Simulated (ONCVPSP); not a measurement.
## chlorine: ONCV pseudisation with PBE, scalar-relativistic reference atom.

ONCVPSP 4.0.1 input, shortened (lines: element, Z, core and valence counts, functional; n l f; lmax; l rc ep ncon nbas qcut; lloc lpopt rc5 dvloc0; l nproj debl; icmod fcfact rcfact), PBE, scalar-relativistic:

```
  Cl 17.00    3    2        4      upf
    1    0    2.00
    2    0    2.00
    2    1    6.00
    3    0    1.50
    3    1    5.50
    2
    0    1.00    0.00    4    8    7.00
    1    1.45    0.00    4    7    6.00
    2    1.35    0.27    4    7    6.60
    4    5    0.95    0.00
    0    2    3.80
    1    1    1.90
    2    2    1.20
    4    0.40    0.00
```

All-electron outer shells of the reference configuration (PBE, scalar-relativistic, ld1.x):

```json
{"shell": "2s", "level (eV)": "-253.39", "outermost node (bohr)": "0.12", "outermost maximum (bohr)": "0.36"}
{"shell": "2p", "level (eV)": "-192.31", "outermost node (bohr)": "–", "outermost maximum (bohr)": "0.30"}
{"shell": "3s", "level (eV)": "-21.02", "outermost node (bohr)": "0.55", "outermost maximum (bohr)": "1.27"}
{"shell": "3p", "level (eV)": "-8.87", "outermost node (bohr)": "0.53", "outermost maximum (bohr)": "1.43"}
```

(1) Does this generation succeed?

Answers

(1) No. ONCVPSP 4.0.1 stopped with "optimize: ERROR ps0norm > uunorm, code will stop": the continuity conditions at rc already need more norm inside rc than the all-electron wave has, so norm conservation cannot be met. It happened in the s channel.

The ONCVPSP run behind this lasted 0.47 s of wall time on one thread (processor not recorded).
